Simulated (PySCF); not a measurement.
**One change at a time: excitation energies**

Method: TDDFT wB97X-D/def2-SVPD, vertical, gas phase, core orbitals frozen in the response, def2 core potentials past Kr (PySCF). Geometries: PBE0-D3(BJ)/def2-SVP; one conformer of each isolated species. Triplets are in the Tamm–Dancoff approximation. Atoms past krypton carry core potentials; spin–orbit coupling is left out.

Parent: In(NH3)Cl3 (`[NH3]->[In]([Cl])([Cl])[Cl]`), with lowest singlet excitation energy 5.77 eV, HOMO energy -10.67 eV, HOMO–LUMO gap 10.28 eV, LUMO energy -0.39 eV, lowest triplet energy 5.46 eV, mean static polarisability 87.2 au. Its spectrum: 5.77 eV (f 0.000); 5.95 eV (f 0.010 summed over 2 states); 6.00 eV (f 0.087); 6.03 eV (f 0.090); 6.17 eV (f 0.076).

Shifts from the parent:

| change | SMILES | Δ S1 (eV) | Δ HOMO (eV) | Δ gap (eV) | Δ LUMO (eV) | Δ T1 (eV) | Δ α (au) |
| --- | --- | --- | --- | --- | --- | --- | --- |
| donor: NH3 to CNMe | C[N+]#[C-]->[In]([Cl])([Cl])[Cl] | +0.03 | +0.27 | +0.11 | +0.38 | +0.02 | +20.2 |
| donor: NH3 to NHMe2 | C[NH](C)->[In]([Cl])([Cl])[Cl] | +0.03 | +0.05 | +0.07 | +0.12 | +0.04 | +21.7 |
| donor: NH3 to NH2Me | C[NH2]->[In]([Cl])([Cl])[Cl] | +0.02 | +0.03 | +0.04 | +0.07 | +0.02 | +10.8 |
| donor: NH3 to OMe2 | C[O](C)->[In]([Cl])([Cl])[Cl] | -0.10 | -0.09 | -0.06 | -0.14 | -0.11 | +17.7 |
| donor: NH3 to NH2tBu | CC(C)(C)[NH2]->[In]([Cl])([Cl])[Cl] | +0.06 | +0.14 | +0.07 | +0.21 | +0.06 | +45.8 |
| donor: NH3 to NCMe | CC#[N]->[In]([Cl])([Cl])[Cl] | -0.04 | +0.25 | +0.03 | +0.27 | -0.05 | +18.6 |
| donor: NH3 to py | [Cl][In]([Cl])([Cl])<-[n]1ccccc1 | -0.24 | +0.27 | -0.66 | -0.39 | -1.05 | +50.0 |
| donor: NH3 to SeMe2 | C[Se](C)->[In]([Cl])([Cl])[Cl] | -0.13 | +0.56 | -0.66 | -0.10 | -0.50 | +41.9 |

Q: Predict the same shifts for this change: donor: NH3 to SMe2 (`C[S](C)->[In]([Cl])([Cl])[Cl]`).

A: Δ lowest singlet excitation energy -0.08 eV, Δ HOMO energy +0.30 eV, Δ HOMO–LUMO gap -0.40 eV, Δ LUMO energy -0.10 eV, Δ lowest triplet energy -0.22 eV, Δ mean static polarisability +34.4 au. Spectrum: 5.69 eV (f 0.000); 5.76 eV (f 0.080); 5.84 eV (f 0.004); 5.89 eV (f 0.072); 5.97 eV (f 0.153 summed over 2 states). S1 falls most with donor: NH3 to py (-0.24 eV), and it rises most with donor: NH3 to NH2tBu (+0.06 eV). S1 is simply the lowest singlet of each species and needn't be the same kind of state throughout. Over these 9 changes the shifts of S1 and of the HOMO–LUMO gap correlate with r = 0.87.

Timing: 10 timed runs behind this (TDDFT wB97X-D/def2-SVPD; inputs of 8 to 20 atoms) took 16 s to 16 min of wall time each (median 5.8 min), on one thread of various AMD EPYC, Arm Neoverse and Intel Xeon processors (where recorded). Some hosts were shared with other jobs.
